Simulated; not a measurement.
All-electron atom: Ir V in [Xe] 4f14 5d5.

Method: scalar-relativistic Kohn-Sham, exchange-only PBE, spin-polarised, spherical densities, point nucleus; open shells are filled with parallel spins first (spin-orbit coupling, left out, can overturn this in heavy ions); computed with a radial shooting solver on a logarithmic mesh with Libxc functionals.

Energy parts (eV):
total: -484894.36
kinetic: 539373.30
electron-nucleus: -1200197.74
Hartree: 185188.81
exchange: -9258.72

Orbitals (lengths in bohr, moments of r in powers of bohr; <r^-3> diverges for s and p1/2):
| orbital | occ. | eigenvalue (eV) | <r> | <r^-3> |
|---|---|---|---|---|
| 1s down | 1 | -76186.44 | 0.01743 | - |
| 1s up | 1 | -76186.43 | 0.01743 | - |
| 2s up | 1 | -13365.64 | 0.07360 | - |
| 2s down | 1 | -13365.27 | 0.07360 | - |
| 2p up | 3 | -11615.91 | 0.06624 | 23050 |
| 2p down | 3 | -11615.61 | 0.06624 | 23050 |
| 3s up | 1 | -3160.991 | 0.1904 | - |
| 3s down | 1 | -3160.865 | 0.1904 | - |
| 3p up | 3 | -2649.512 | 0.1913 | 5221 |
| 3p down | 3 | -2649.368 | 0.1913 | 5221 |
| 3d up | 5 | -2087.107 | 0.1733 | 657.6 |
| 3d down | 5 | -2086.844 | 0.1733 | 657.6 |
| 4s up | 1 | -710.2417 | 0.4233 | - |
| 4s down | 1 | -709.8804 | 0.4233 | - |
| 4p up | 3 | -542.5149 | 0.4506 | 1239 |
| 4p down | 3 | -542.1763 | 0.4505 | 1238 |
| 4d up | 5 | -336.7353 | 0.4785 | 135.3 |
| 4d down | 5 | -336.3312 | 0.4782 | 135.3 |
| 5s up | 1 | -144.5673 | 0.9757 | - |
| 5s down | 1 | -141.3461 | 0.9670 | - |
| 4f up | 7 | -108.0574 | 0.5360 | 24.95 |
| 4f down | 7 | -107.3741 | 0.5321 | 25.14 |
| 5p up | 3 | -101.0565 | 1.120 | 201.5 |
| 5p down | 3 | -96.9905 | 1.110 | 208.7 |
| 5d up | 5 | -51.0768 | 1.486 | 13.68 |
| 5d down | 0 | -46.3829 | 1.499 | 13.81 |

The highest occupied level is 5d up at -51.077 eV. Spin moment in Bohr magnetons: 5.

The run behind this needed 0.3 s on one thread (processor not recorded).
